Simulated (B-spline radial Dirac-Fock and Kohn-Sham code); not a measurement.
## Scattering functions of Ra⁵⁹⁺

System: Ra⁵⁹⁺ in the configuration [Ar] 3d10 4s1.

Calculated with a radial finite-basis atomic code, using Dirac-Fock densities. f₀ is the Fourier transform of the spherical electron density, S the Waller-Hartree incoherent function, and s = sin θ/λ. The electron scattering factor follows from the Mott-Bethe formula f_e = 0.023934 Å⁻¹·(Z − f₀)/s².

| s (Å⁻¹) | f₀ | S | f_e (Å) |
| --- | --- | --- | --- |
| 0 | 29.000 | 0.000 | – |
| 0.05 | 28.989 | 0.011 | 564.947 |
| 0.1 | 28.956 | 0.044 | 141.315 |
| 0.15 | 28.902 | 0.100 | 62.864 |
| 0.2 | 28.826 | 0.176 | 35.407 |
| 0.25 | 28.729 | 0.273 | 22.697 |
| 0.3 | 28.612 | 0.391 | 15.793 |
| 0.35 | 28.474 | 0.527 | 11.630 |
| 0.4 | 28.316 | 0.680 | 8.928 |
| 0.45 | 28.138 | 0.850 | 7.075 |
| 0.5 | 27.943 | 1.036 | 5.750 |
| 0.6 | 27.498 | 1.448 | 4.022 |
| 0.7 | 26.987 | 1.905 | 2.980 |
| 0.8 | 26.418 | 2.398 | 2.303 |
| 0.9 | 25.797 | 2.917 | 1.838 |
| 1 | 25.131 | 3.457 | 1.505 |
| 1.1 | 24.429 | 4.010 | 1.257 |
| 1.2 | 23.697 | 4.572 | 1.069 |
| 1.4 | 22.171 | 5.711 | 0.804 |
| 1.6 | 20.607 | 6.856 | 0.630 |
| 1.8 | 19.049 | 7.992 | 0.509 |
| 2 | 17.531 | 9.105 | 0.422 |
| 2.5 | 14.070 | 11.694 | 0.283 |
| 3 | 11.245 | 13.926 | 0.204 |
| 3.5 | 9.097 | 15.823 | 0.154 |
| 4 | 7.558 | 17.449 | 0.120 |
| 5 | 5.779 | 20.058 | 0.079 |
| 6 | 4.875 | 21.992 | 0.055 |

f₀ starts at the number of electrons, 29, and has fallen to half at s ≈ 2.44 Å⁻¹. The sum of ⟨r²⟩ over the electrons is 0.5921 bohr². For an ion f_e diverges as s goes to zero, because of the net charge.
